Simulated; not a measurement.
Species: Ge29H35(Cl)1 nanodot, groups spread as far apart as possible (charge 0, multiplicity 1).

Level of theory: PBE-D3(BJ)/def2-SVP.

Input:
```yaml
crystal:
  periodic: [false, false, false]
  atoms:
    - { symbol: Ge, position_ang: [0.014319, 0.014319, -0.008535] }
    - { symbol: Ge, position_ang: [-1.392116, -1.392105, 1.437855] }
    - { symbol: Ge, position_ang: [-1.417162, 1.428477, -1.423986] }
    - { symbol: Ge, position_ang: [1.428459, -1.417175, -1.423991] }
    - { symbol: Ge, position_ang: [1.432631, 1.432614, 1.414443] }
    - { symbol: Ge, position_ang: [-2.778789, -2.778761, -0.043696] }
    - { symbol: Ge, position_ang: [-2.829846, 0.002253, -2.849725] }
    - { symbol: Ge, position_ang: [-2.840279, 0.010259, 2.843688] }
    - { symbol: Ge, position_ang: [-2.841283, 2.833395, 0.009279] }
    - { symbol: Ge, position_ang: [0.002218, -2.829842, -2.849731] }
    - { symbol: Ge, position_ang: [0.010234, -2.840284, 2.843683] }
    - { symbol: Ge, position_ang: [0.014204, 2.844218, -2.839673] }
    - { symbol: Ge, position_ang: [-0.007648, 2.841585, 2.828601] }
    - { symbol: Ge, position_ang: [2.833365, -2.841313, 0.009269] }
    - { symbol: Ge, position_ang: [2.844213, 0.014179, -2.839678] }
    - { symbol: Ge, position_ang: [2.841589, -0.007683, 2.828596] }
    - { symbol: Ge, position_ang: [2.847993, 2.847964, -0.016369] }
    - { symbol: Ge, position_ang: [-4.259509, -1.508384, -1.538001] }
    - { symbol: Ge, position_ang: [-4.255867, 1.511859, 1.518272] }
    - { symbol: Ge, position_ang: [-1.508431, -4.25949, -1.538006] }
    - { symbol: Ge, position_ang: [-1.515152, -1.515128, -4.261829] }
    - { symbol: Ge, position_ang: [-1.519607, 1.528554, 4.248639] }
    - { symbol: Ge, position_ang: [-1.522249, 4.254571, 1.512876] }
    - { symbol: Ge, position_ang: [1.511816, -4.255886, 1.518263] }
    - { symbol: Ge, position_ang: [1.528546, -1.51963, 4.248633] }
    - { symbol: Ge, position_ang: [1.528171, 1.528162, -4.253776] }
    - { symbol: Ge, position_ang: [1.529986, 4.261388, -1.528693] }
    - { symbol: Ge, position_ang: [4.254558, -1.522297, 1.512866] }
    - { symbol: Ge, position_ang: [4.261401, 1.529944, -1.528698] }
    - { symbol: H, position_ang: [-3.723297, 0.914576, -3.749671] }
    - { symbol: H, position_ang: [-3.720401, -0.919383, 3.734683] }
    - { symbol: H, position_ang: [-3.739483, 3.724558, -0.907168] }
    - { symbol: H, position_ang: [0.91453, -3.7233, -3.749679] }
    - { symbol: H, position_ang: [-0.919415, -3.720397, 3.734678] }
    - { symbol: H, position_ang: [-0.899703, 3.73836, -3.737334] }
    - { symbol: H, position_ang: [0.904958, 3.740152, 3.723295] }
    - { symbol: H, position_ang: [3.724517, -3.739521, -0.907181] }
    - { symbol: H, position_ang: [3.738345, -0.899736, -3.737342] }
    - { symbol: H, position_ang: [3.740168, 0.904912, 3.723291] }
    - { symbol: H, position_ang: [3.745223, 3.745182, 0.894904] }
    - { symbol: H, position_ang: [-4.915931, -2.529184, -2.515654] }
    - { symbol: H, position_ang: [-5.38493, -0.771263, -0.766771] }
    - { symbol: H, position_ang: [-5.375982, 0.750836, 0.759076] }
    - { symbol: H, position_ang: [-4.937073, 2.507215, 2.507072] }
    - { symbol: H, position_ang: [-2.529239, -4.915899, -2.515659] }
    - { symbol: H, position_ang: [-0.77132, -5.384919, -0.766779] }
    - { symbol: H, position_ang: [-2.509072, -2.509037, -4.937832] }
    - { symbol: H, position_ang: [-0.757215, -0.757197, -5.38483] }
    - { symbol: H, position_ang: [-2.510371, 2.529332, 4.91935] }
    - { symbol: H, position_ang: [-0.76235, 0.778115, 5.377721] }
    - { symbol: H, position_ang: [-2.513974, 4.931269, 2.508533] }
    - { symbol: H, position_ang: [-0.770974, 5.378764, 0.7492] }
    - { symbol: H, position_ang: [0.75078, -5.375991, 0.759065] }
    - { symbol: H, position_ang: [2.507168, -4.937104, 2.507059] }
    - { symbol: H, position_ang: [0.778117, -0.762367, 5.377718] }
    - { symbol: H, position_ang: [2.529315, -2.510406, 4.919341] }
    - { symbol: H, position_ang: [0.776864, 0.776865, -5.386273] }
    - { symbol: H, position_ang: [2.525292, 2.525275, -4.920708] }
    - { symbol: H, position_ang: [0.779907, 5.394123, -0.776664] }
    - { symbol: H, position_ang: [2.52377, 4.926634, -2.530146] }
    - { symbol: H, position_ang: [4.931247, -2.51403, 2.50852] }
    - { symbol: H, position_ang: [5.378758, -0.771031, 0.749189] }
    - { symbol: H, position_ang: [5.39413, 0.779851, -0.776672] }
    - { symbol: H, position_ang: [4.926656, 2.523723, -2.53015] }
    - { symbol: Cl, position_ang: [-4.023483, -4.023443, 1.311941] }
basis:
  gaussian: { orbitals: def2-svp }
hamiltonian:
  xc: pbe
  dispersion: d3bj
output:
  orbitals: { seedname: orb }
  forces: true
scf:
  lower_state_search: light
magnetization:
  spin_polarized: false
```

Output:

```
Functional definition: PBE
12404 factors; their error is unknown
mean field evaluation 1: about -1651667.9329 eV, gradient 1.0e2 eV
mean field evaluation 2: about -1651659.6630 eV, gradient 1.3e2 eV
mean field evaluation 4: about -1651679.1412 eV, gradient 1.0e1 eV
mean field evaluation 8: about -1651679.3671 eV, gradient 9.1e-1 eV
mean field evaluation 16: about -1651678.4326 eV, gradient 5.3e-3 eV
mean field -1651678.43260729 eV, -60698.0628504662 hartree, gradient 7.1e-5 eV, S^2 0.000000; 0 other end points of the search recorded, 0 dependent functions left out
reference -1651678.43271760 eV, -60698.0628545200 hartree; 490, 490 occupied and 631, 631 virtual orbitals, 12404 factors
Total energy: -1651683.41333580 eV, -60698.2458888628 hartree
Atom 0 at     0.014319     0.014319    -0.008535 Å, force     0.005555     0.005555     0.001729 eV/Å
Atom 1 at    -1.392116    -1.392105     1.437855 Å, force     0.007919     0.007919    -0.006554 eV/Å
Atom 2 at    -1.417162     1.428477    -1.423986 Å, force    -0.005441     0.001052    -0.005452 eV/Å
Atom 3 at     1.428459    -1.417175    -1.423991 Å, force     0.001052    -0.005441    -0.005452 eV/Å
Atom 4 at     1.432631     1.432614     1.414443 Å, force     0.006333     0.006333     0.002825 eV/Å
Atom 5 at    -2.778789    -2.778761    -0.043696 Å, force    -0.009082    -0.009082     0.000145 eV/Å
Atom 6 at    -2.829846     0.002253    -2.849725 Å, force     0.003056    -0.004147     0.000729 eV/Å
Atom 7 at    -2.840279     0.010259     2.843688 Å, force    -0.003679    -0.003660    -0.000741 eV/Å
Atom 8 at    -2.841283     2.833395     0.009279 Å, force    -0.000931     0.001437     0.000773 eV/Å
Atom 9 at     0.002218    -2.829842    -2.849731 Å, force    -0.004147     0.003056     0.000729 eV/Å
Atom 10 at     0.010234    -2.840284     2.843683 Å, force    -0.003660    -0.003679    -0.000741 eV/Å
Atom 11 at     0.014204     2.844218    -2.839673 Å, force     0.001038     0.001382    -0.001731 eV/Å
Atom 12 at    -0.007648     2.841585     2.828601 Å, force    -0.002260    -0.001312     0.001743 eV/Å
Atom 13 at     2.833365    -2.841313     0.009269 Å, force     0.001437    -0.000931     0.000773 eV/Å
Atom 14 at     2.844213     0.014179    -2.839678 Å, force     0.001382     0.001038    -0.001731 eV/Å
Atom 15 at     2.841589    -0.007683     2.828596 Å, force    -0.001312    -0.002260     0.001743 eV/Å
Atom 16 at     2.847993     2.847964    -0.016369 Å, force     0.003774     0.003774     0.000107 eV/Å
Atom 17 at    -4.259509    -1.508384    -1.538001 Å, force    -0.001076    -0.003715     0.001267 eV/Å
Atom 18 at    -4.255867     1.511859     1.518272 Å, force     0.002244     0.002654     0.001838 eV/Å
Atom 19 at    -1.508431    -4.259490    -1.538006 Å, force    -0.003715    -0.001076     0.001267 eV/Å
Atom 20 at    -1.515152    -1.515128    -4.261829 Å, force    -0.001122    -0.001122    -0.000267 eV/Å
Atom 21 at    -1.519607     1.528554     4.248639 Å, force    -0.002076    -0.001383    -0.000181 eV/Å
Atom 22 at    -1.522249     4.254571     1.512876 Å, force    -0.001438    -0.001299     0.000620 eV/Å
Atom 23 at     1.511816    -4.255886     1.518263 Å, force     0.002654     0.002243     0.001838 eV/Å
Atom 24 at     1.528546    -1.519630     4.248633 Å, force    -0.001383    -0.002076    -0.000181 eV/Å
Atom 25 at     1.528171     1.528162    -4.253776 Å, force     0.001060     0.001060     0.000245 eV/Å
Atom 26 at     1.529986     4.261388    -1.528693 Å, force     0.000037    -0.002004     0.000094 eV/Å
Atom 27 at     4.254558    -1.522297     1.512866 Å, force    -0.001299    -0.001438     0.000620 eV/Å
Atom 28 at     4.261401     1.529944    -1.528698 Å, force    -0.002004     0.000037     0.000094 eV/Å
Atom 29 at    -3.723297     0.914576    -3.749671 Å, force    -0.000662    -0.001612     0.000535 eV/Å
Atom 30 at    -3.720401    -0.919383     3.734683 Å, force     0.000776     0.001701    -0.001353 eV/Å
Atom 31 at    -3.739483     3.724558    -0.907168 Å, force     0.000799    -0.000248     0.001498 eV/Å
Atom 32 at     0.914530    -3.723300    -3.749679 Å, force    -0.001612    -0.000662     0.000535 eV/Å
Atom 33 at    -0.919415    -3.720397     3.734678 Å, force     0.001701     0.000776    -0.001353 eV/Å
Atom 34 at    -0.899703     3.738360    -3.737334 Å, force     0.001885    -0.000180     0.000399 eV/Å
Atom 35 at     0.904958     3.740152     3.723295 Å, force    -0.002269     0.000095     0.000340 eV/Å
Atom 36 at     3.724517    -3.739521    -0.907181 Å, force    -0.000248     0.000799     0.001498 eV/Å
Atom 37 at     3.738345    -0.899736    -3.737342 Å, force    -0.000180     0.001885     0.000399 eV/Å
Atom 38 at     3.740168     0.904912     3.723291 Å, force     0.000095    -0.002269     0.000340 eV/Å
Atom 39 at     3.745223     3.745182     0.894904 Å, force    -0.000486    -0.000486    -0.002278 eV/Å
Atom 40 at    -4.915931    -2.529184    -2.515654 Å, force    -0.000843     0.001601     0.000041 eV/Å
Atom 41 at    -5.384930    -0.771263    -0.766771 Å, force     0.000519     0.002320     0.002535 eV/Å
Atom 42 at    -5.375982     0.750836     0.759076 Å, force    -0.001230     0.000324     0.000443 eV/Å
Atom 43 at    -4.937073     2.507215     2.507072 Å, force     0.000522     0.000250    -0.000415 eV/Å
Atom 44 at    -2.529239    -4.915899    -2.515659 Å, force     0.001601    -0.000843     0.000041 eV/Å
Atom 45 at    -0.771320    -5.384919    -0.766779 Å, force     0.002320     0.000519     0.002535 eV/Å
Atom 46 at    -2.509072    -2.509037    -4.937832 Å, force     0.000561     0.000561     0.000846 eV/Å
Atom 47 at    -0.757215    -0.757197    -5.384830 Å, force     0.000829     0.000829    -0.000420 eV/Å
Atom 48 at    -2.510371     2.529332     4.919350 Å, force     0.000260    -0.000143    -0.000183 eV/Å
Atom 49 at    -0.762350     0.778115     5.377721 Å, force     0.000447    -0.000348    -0.000093 eV/Å
Atom 50 at    -2.513974     4.931269     2.508533 Å, force     0.000428     0.000020     0.000035 eV/Å
Atom 51 at    -0.770974     5.378764     0.749200 Å, force     0.000874     0.000672     0.000439 eV/Å
Atom 52 at     0.750780    -5.375991     0.759065 Å, force     0.000324    -0.001230     0.000443 eV/Å
Atom 53 at     2.507168    -4.937104     2.507059 Å, force     0.000250     0.000522    -0.000415 eV/Å
Atom 54 at     0.778117    -0.762367     5.377718 Å, force    -0.000348     0.000447    -0.000093 eV/Å
Atom 55 at     2.529315    -2.510406     4.919341 Å, force    -0.000143     0.000260    -0.000183 eV/Å
Atom 56 at     0.776864     0.776865    -5.386273 Å, force    -0.000930    -0.000930    -0.000023 eV/Å
Atom 57 at     2.525292     2.525275    -4.920708 Å, force    -0.000827    -0.000827    -0.000437 eV/Å
Atom 58 at     0.779907     5.394123    -0.776664 Å, force    -0.001079    -0.000120     0.000363 eV/Å
Atom 59 at     2.523770     4.926634    -2.530146 Å, force    -0.000650     0.000438     0.000184 eV/Å
Atom 60 at     4.931247    -2.514030     2.508520 Å, force     0.000020     0.000428     0.000035 eV/Å
Atom 61 at     5.378758    -0.771031     0.749189 Å, force     0.000672     0.000874     0.000439 eV/Å
Atom 62 at     5.394130     0.779851    -0.776672 Å, force    -0.000120    -0.001079     0.000363 eV/Å
Atom 63 at     4.926656     2.523723    -2.530150 Å, force     0.000438    -0.000650     0.000184 eV/Å
Atom 64 at    -4.023483    -4.023443     1.311941 Å, force     0.003390     0.003390    -0.003377 eV/Å
Dipole moment:     0.266545     0.266542    -0.160703 e Å
```
